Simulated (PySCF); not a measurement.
Ga(Cl)3(NH3) anion (Cl3GaH3N), SMILES N.[Cl][Ga]([Cl])[Cl] (of its parts, which are bonded in the computed structure), charge -1, multiplicity 2.

Geometry optimised at PBE0-D3(BJ)/def2-SVPD. The spin state was assumed, not searched. The isomer is the one that the SMILES or the coordinates give; other isomers of the formula were not compared.

The numbers are results of PBE0-D3(BJ)/def2-SVPD run with PySCF 2.14.0, not measurements.

Frequencies are harmonic and unscaled.

Modes within 1.5 cm⁻¹ of each other (mostly degenerate sets) share a row, with their intensities summed.

### Question
Give all harmonic wavenumbers and intensities. (The exact figures need the calculation; the answer reports its results.)

### Answer

```
mode   ν (cm⁻¹)  IR (km/mol)  moving atoms (share of kinetic energy)
-----  --------  -----------  --------------------------------------
1–2          43          0.1                                 Cl 87 %
3            65          0.0                                 H 100 %
4–6         155         38.3        N 35 %, Ga 25 %, H 22 %, Cl 18 %
7           208          0.4                                 Cl 91 %
8–9         251        251.8                Cl 57 %, Ga 28 %, N 12 %
10          340          6.8                 N 61 %, Ga 18 %, H 14 %
11–12       612         85.7                          H 83 %, N 15 %
13         1037        296.3                          H 83 %, N 17 %
14–15      1595         17.4                                  H 95 %
16         3473          0.5                                  H 99 %
17–18      3643         89.4                           H 91 %, N 9 %
```
